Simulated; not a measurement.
The copper ion Cu+, 28 electrons, occupied as [Ne] 3s2 3p5 3d10 4d1 (not the ground configuration).

Method: non-relativistic Kohn-Sham, PBE, spin-polarised, spherical densities, point nucleus; open shells are filled with parallel spins first; computed with a radial shooting solver on a logarithmic mesh with Libxc functionals.

Energy parts (eV):
| part | energy |
|---|---|
| total | -44544.825 |
| kinetic | 44513.495 |
| electron-nucleus | -106094.370 |
| Hartree | 18837.198 |
| exchange-correlation | -1801.149 |

Orbitals (lengths in bohr, moments of r in powers of bohr; r(max) is where P^2 peaks):
orbital,occ.,eigenvalue (eV),<r^2>,r(max)
1s up,1,-8772.103,0.003750,0.03488
1s down,1,-8771.545,0.003750,0.03488
2s up,1,-1061.845,0.06710,0.1997
2s down,1,-1061.403,0.06707,0.1997
2p up,3,-934.0972,0.05284,0.1594
2p down,3,-933.4441,0.05284,0.1594
3s up,1,-132.6474,0.5959,0.6209
3s down,1,-131.0537,0.5990,0.6214
3p up,3,-92.6659,0.6573,0.6215
3p down,2,-91.1320,0.6626,0.6223
3d up,5,-25.5162,1.069,0.5939
3d down,5,-24.3300,1.106,0.5955
4d up,1,-4.4801,32.39,4.726

The highest occupied level is 4d up at -4.480 eV. Virial ratio -V/T = 2.00070.

Run time: the run behind this took 0.22 s of wall time on one thread (processor not recorded).
